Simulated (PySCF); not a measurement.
The aim was a calculation of C₈H₁₀, charge -1, doublet, geometry from GFN2-xTB (a state made from the parent by changing its charge; the spin is typed, not shown lowest) (in this run its highest filled SCF level lies above zero, so its values depend strongly on the basis, on diffuse functions most of all) with SVWN5/STO-3G (PySCF).

Input for PySCF:
```python
from pyscf import gto, scf, dft

mol = gto.Mole()
mol.atom = '''
    C     2.919684    0.091696    0.078448
    C     1.422648    0.030152    0.059953
    C     0.690356    0.654145   -1.036101
    C    -0.689192    0.596337   -1.047665
    C    -1.422596   -0.031270   -0.060625
    C    -2.919785   -0.089550   -0.077159
    C    -0.690303   -0.655281    1.035419
    C     0.689236   -0.597255    1.047113
    H     3.360460   -0.370497   -0.817329
    H     3.288282    1.128153    0.106992
    H     3.320068   -0.427609    0.952321
    H     1.240378    1.154068   -1.826500
    H    -1.224986    1.068296   -1.875297
    H    -3.290079   -1.125497   -0.081393
    H    -3.359914    0.394426    0.807701
    H    -3.319260    0.410445   -0.962632
    H    -1.240270   -1.156359    1.825124
    H     1.225032   -1.069266    1.874714
'''
mol.basis = 'sto-3g'
mol.charge = -1
mol.spin = 1
mol.verbose = 4
mol.build()

mf = dft.UKS(mol)
mf.xc = 'lda,vwn'
mf.disp = 'd3-bj'
mf.kernel()
mf.analyze()
```

The log (banner, timings and long lists left out):

```
number of NR cGTOs = 50
basis = sto-3g
ecp = {}

******** <class 'pyscf.dft.uks.UKS'> ********
method = UKS
initial guess = minao
damping factor = 0
level_shift factor = 0
DIIS = <class 'pyscf.scf.diis.CDIIS'>
diis_start_cycle = 1
diis_space = 8
diis_damp = 0
SCF conv_tol = 1e-09
SCF conv_tol_grad = None
SCF max_cycles = 50
direct_scf = True
direct_scf_tol = 1e-13
number electrons alpha = 30  beta = 29
XC library pyscf.dft.libxc version 7.1.2
    S. Lehtola, C. Steigemann, M. J. T. Oliveira, and M. A. L. Marques,  SoftwareX 7, 1–5 (2018)
XC functionals = lda,vwn
    P. A. M. Dirac,  Math. Proc. Cambridge Philos. Soc. 26, 376 (1930)
    F. Bloch,  Z. Phys. 57, 545 (1929)
    S. H. Vosko, L. Wilk, and M. Nusair,  Can. J. Phys. 58, 1200 (1980)
radial grids:
    Treutler-Ahlrichs [JCP 102, 346 (1995); DOI:10.1063/1.469408] (M4) radial grids

becke partition: Becke, JCP 88, 2547 (1988); DOI:10.1063/1.454033
pruning grids: <function nwchem_prune>
grids dens level: 3
symmetrized grids: False
atomic radii adjust function: <function treutler_atomic_radii_adjust>
small_rho_cutoff = 0
Set gradient conv threshold to 3.16228e-05
tot grids = 211024
Traceback (most recent call last):
  File "input.py", line 33, in <module>
    mf.kernel()
  File "<string>", line 2, in kernel
  File "site-packages/pyscf/scf/hf.py", line 2099, in scf
  File "site-packages/pyscf/scf/hf.py", line 133, in kernel
  File "site-packages/pyscf/scf/hf.py", line 311, in energy_tot
  File "site-packages/pyscf/scf/dispersion.py", line 256, in check_disp
ValueError: Unknown dispersion version d3-bj.
```

Q: Why isn't this the intended calculation, and what should change?

A: The dispersion key is misspelt. The program stops before any SCF cycle: `ValueError: Unknown dispersion version d3-bj.`. Mend: drop it, as the mended run does. PySCF's spelling is d3bj, but the aim was plain SVWN5, and D3(BJ) needs damping parameters fitted to the functional.
```diff
 mf.xc = 'lda,vwn'
-mf.disp = 'd3-bj'
 mf.kernel()
```
The mended run converges to -304.03756 Eh.
